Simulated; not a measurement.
Reactions of C2H2BF, SMILES `C#CBF`.

Computed with an electronic-structure code on PBE0-D4/def2-TZVP structures; ΔE is electronic, products minus reactants. CCSD(T)/CBS is the MP2 limit (def2-TZVPP, def2-QZVPP) plus CCSD(T) − MP2 in def2-TZVPP, frozen cores. This one scheme is used for every species, atoms too. DFT in def2-TZVPP. B3LYP here is the variant with VWN-RPA as its local correlation; programs differ in this. No spin–orbit coupling; open shells (•) take unrestricted orbitals. Spin–orbit coupling would lower the free atoms: a little for B, C, F. Elements past krypton have def2 core potentials. For In, Se, W outer-core shells are correlated without core-valence functions, so the limit isn't a true one: a few kJ/mol of doubt a bond, and 10 to 20 or more in all where bonds break to atoms. Scalar relativity is left out up to krypton. Each species was taken in one conformer, which may not be the lowest.

```csv
reaction,CCSD(T)/CBS(def2) (eV)
`C#CBF` + `C[Se][InH][Cl]` → `C[Se]BF` + `C#[C][InH][Cl]`,0.63
`C#CBF` + `O[SiH](F)[SiH3]` → `BC#C` + `O[Si](F)(F)[SiH3]`,-0.27
`C#CBF` + `CCO` → `CCOBF` + `C#C`,?
`C#CBF` + CH₃OH → `OCBF` + `C#C`,0.45
`C#CBF` + `[O]=[W](=[O])([OH])[OH]` → `C#CBO` + `[O]=[W](=[O])([OH])[F]`,?
`C#CBF` + SiH₄ → `C#C[SiH3]` + `BF`,?
`C#CBF` + `OCF` → `FBOCF` + `C#C`,-0.94
`C#CBF` + `COC[SiH2]P` → `C#CBP` + `COC[SiH2]F`,0.04
`C#CBF` + `[SiH3]N[SiH3]` → `FBN([SiH3])[SiH3]` + `C#C`,-0.81
`C#CBF` → B• + 2 C• + F• + 2 H•,27.94
```

Problem. Fill in the missing values. (Best estimate.)

Solution. The calculation gave: `C#CBF` + `CCO` → `CCOBF` + `C#C`: -1.11 eV; `C#CBF` + `[O]=[W](=[O])([OH])[OH]` → `C#CBO` + `[O]=[W](=[O])([OH])[F]`: -0.23 eV; `C#CBF` + SiH₄ → `C#C[SiH3]` + `BF`: +0.15 eV.

Largest T1 diagnostic: 0.023, for `[O]=[W](=[O])([OH])[OH]`.

Wall times of runs on species here (4 to 14 atoms): PBE0-D4/def2-TZVPP single point (25 runs), 0.3 to 4.8 s each on 2 to 4 threads; PBE0-D4/def2-TZVP vibrational analysis (21 runs), 2.1 s to 5 min each on 2 to 4 threads, plus one NVIDIA H100 GPU for one of the runs. They ran on various AMD EPYC, Arm Neoverse and Intel Xeon processors (where recorded). Some hosts and some GPUs were shared, and the program was a development build.
